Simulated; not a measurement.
`FC[S][AlH2]` and `FBSCF` differ in one atom or group.

PBE0-D4/def2-TZVP geometries, multiplicity 1. Each molecule was computed in one conformer, which needn't be the lowest.

```csv
property,`FC[S][AlH2]`
LUMO energy (ωB97M-V/def2-TZVPP) / eV,0.77
HOMO–LUMO gap (B3LYP/def2-TZVPP) / eV,5.62
HOMO–LUMO gap (ωB97M-V/def2-TZVPP) / eV,9.95
size of the dipole moment (B3LYP/def2-TZVPP) / D,2.32
HOMO–LUMO gap (PBE/def2-TZVPP) / eV,3.94
LUMO energy (PBE/def2-TZVPP) / eV,-1.85
```

Question: What does the change do to each property? (Best estimate.)

Answer: The calculation gave: 
```
                                        property  `FBSCF`  shift
           LUMO energy (ωB97M-V/def2-TZVPP) / eV     1.15   0.38
           HOMO–LUMO gap (B3LYP/def2-TZVPP) / eV     7.03   1.41
         HOMO–LUMO gap (ωB97M-V/def2-TZVPP) / eV    11.68   1.73
size of the dipole moment (B3LYP/def2-TZVPP) / D     1.53  -0.79
             HOMO–LUMO gap (PBE/def2-TZVPP) / eV     5.32   1.38
               LUMO energy (PBE/def2-TZVPP) / eV    -1.81   0.04
```

With PBE0 the HOMO falls by 1.35 eV and the LUMO rises by 0.08 eV, so the gap widens by about 1.43 eV. PBE moves the HOMO by -1.35 eV and ωB97M-V by -1.36 eV. Dipoles are sizes alone; their direction can turn.

B3LYP here is the variant with VWN-RPA as its local correlation; programs differ in this.

Positive LUMOs are unbound, so they and the gaps depend on the basis.

Wall times of runs on species here (8 atoms): PBE0-D4/def2-TZVPP single point (2 runs), 1.2 to 3.8 s each; B97M-V/def2-TZVPP single point (2 runs), 3.5 to 13 s each; PBE0-D4/def2-TZVP relaxation (2 runs), 13 to 39 s each; PBE0-D4/def2-TZVP vibrational analysis (2 runs), 44 s to 2.3 min each. They ran on 2 threads of AMD EPYC 9R45 or Arm Neoverse V1. The hosts were shared with other jobs. The program was a development build.
